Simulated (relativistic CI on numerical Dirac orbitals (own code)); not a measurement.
## Line list: Electric-dipole lines, No4+

Method of calculation: Dirac-Coulomb-Breit CI, separate exchange-only KLI orbitals for each configuration, a model potential for QED, valence Slater integrals scaled by 0.85, P86 correlation energy added to each configuration (own radial code, finite nucleus).

Configuration list (outside the closed core [Xe] 4f14 5d10): 5f¹²6s²6p⁶, 5f¹¹6s²6p⁶6d, 5f¹¹6s²6p⁶7s, 5f¹³6s²6p⁵, 5f¹²6s²6p⁵6d, 5f¹¹6s²6p⁶5g, 5f¹¹6s²6p⁶7p, 5f¹²6s²6p⁵7s, 5f¹¹6s²6p⁶8s, 5f¹¹6s²6p⁶7d, 5f¹¹6s²6p⁶6f, 5f¹¹6s²6p⁶9s, 5f¹¹6s²6p⁶8d, 5f¹¹6s²6p⁶6g, 5f¹¹6s²6p⁶9d, 5f¹³6s6p⁶, 5f¹²6s²6p⁵8s, 5f¹²6s²6p⁵7d, 5f¹²6s²6p⁵9s, 5f¹⁴6p⁶, 5f¹⁴6p⁵6d. Double excitations out of closed p, d and f shells are left out; levels of such configurations are missing from the list, as are those of other unlisted configurations, and high levels can miss mixing partners.

```
λ vac (nm)                Lower                    Upper   A (s⁻¹)  E lower (eV)  E upper (eV)
    56.394   5f¹²6s²6p⁶ ³H6 [1]  5f¹¹6s²6p⁶6d ³K°6 [261]  4.67e+07        0.0000       21.9854
    59.801   5f¹²6s²6p⁶ ³F4 [2]  5f¹¹6s²6p⁶6d ³F°3 [210]  1.12e+08        0.4321       21.1650
    60.819   5f¹²6s²6p⁶ ³H6 [1]  5f¹¹6s²6p⁶6d ³I°6 [170]  5.36e+07        0.0000       20.3857
    60.944   5f¹²6s²6p⁶ ³F3 [6]  5f¹¹6s²6p⁶6d ³G°4 [325]  1.16e+08        2.7627       23.1065
    61.258   5f¹²6s²6p⁶ ¹D2 [3]  5f¹¹6s²6p⁶7s ³G°3 [268]  1.97e+08        1.8554       22.0950
    62.626   5f¹²6s²6p⁶ ¹D2 [3]  5f¹¹6s²6p⁶6d ³P°1 [243]  5.72e+08        1.8554       21.6529
    62.967  5f¹²6s²6p⁶ ¹I6 [10]  5f¹¹6s²6p⁶6d ¹I°6 [388]  9.69e+08        4.7478       24.4381
    63.958   5f¹²6s²6p⁶ ³F3 [6]  5f¹¹6s²6p⁶6d ³H°4 [273]  1.83e+08        2.7627       22.1478
    65.006  5f¹²6s²6p⁶ ³P1 [11]  5f¹¹6s²6p⁶6d ³S°1 [380]  7.54e+08        5.1420       24.2147
    67.557   5f¹²6s²6p⁶ ³F4 [5]  5f¹¹6s²6p⁶6d ³G°5 [201]  7.35e+07        2.6259       20.9784
    67.695   5f¹²6s²6p⁶ ¹D2 [3]  5f¹¹6s²6p⁶6d ¹F°3 [161]  1.28e+08        1.8554       20.1704
    69.063   5f¹²6s²6p⁶ ³H5 [4]  5f¹¹6s²6p⁶6d ³G°5 [156]  5.00e+07        2.1480       20.1004
    69.624   5f¹²6s²6p⁶ ³P0 [8]  5f¹¹6s²6p⁶6d ¹P°1 [265]  3.80e+08        4.2281       22.0358
    70.004   5f¹²6s²6p⁶ ¹D2 [3]  5f¹¹6s²6p⁶6d ³D°3 [124]  8.27e+07        1.8554       19.5663
    70.213   5f¹²6s²6p⁶ ³H5 [4]  5f¹¹6s²6p⁶6d ³G°5 [142]  6.20e+07        2.1480       19.8064
    70.424   5f¹²6s²6p⁶ ³H6 [1]   5f¹¹6s²6p⁶6d ³H°6 [56]  1.90e+08        0.0000       17.6054
    70.928   5f¹²6s²6p⁶ ³F4 [2]   5f¹¹6s²6p⁶6d ³I°5 [64]  7.43e+07        0.4321       17.9123
    71.397  5f¹²6s²6p⁶ ¹I6 [10]  5f¹¹6s²6p⁶6d ³I°6 [270]  7.40e+07        4.7478       22.1132
    72.816   5f¹²6s²6p⁶ ³H5 [4]  5f¹¹6s²6p⁶6d ⁵G°5 [108]  5.32e+07        2.1480       19.1750
    74.275  5f¹²6s²6p⁶ ¹I6 [10]  5f¹¹6s²6p⁶6d ³H°6 [228]  6.59e+07        4.7478       21.4404
```

Terms are leading LS components. Brackets give the number of a level in order of energy, since labels repeat. The list gives strong lines, with weight on those to low levels, without lines whose two gauges differ by over a factor of 2.5, among the lowest 400 of 5432 levels, so that lines to higher ones, which can be the strongest, are missing. Levels whose partners in the same complex of configurations lie outside the list can be far off, and so can their lines. Rates are taken at the computed energies, electric ones in the length gauge.

At this charge configurations can still be misplaced by up to about 7 % of their energy. Levels and lines within the n = 5 or 6 shells can be off by up to 10 % or somewhat more, and those that change n by about 2 %, since core polarisation is missing. Levels that differ in their count of f electrons can be misplaced by several ten thousand cm⁻¹, since the correlation energy of f electrons is missing or only estimated; rates across such gaps can be off by orders of magnitude.

LS names give the leading component of a level, which can be under half, so a name can repeat, a term be missing and a line seem to break the LS rules.

The run behind this took 8.2 s (wall time) on one thread of Arm Neoverse V1. The host was shared with other jobs, which can slow a run.
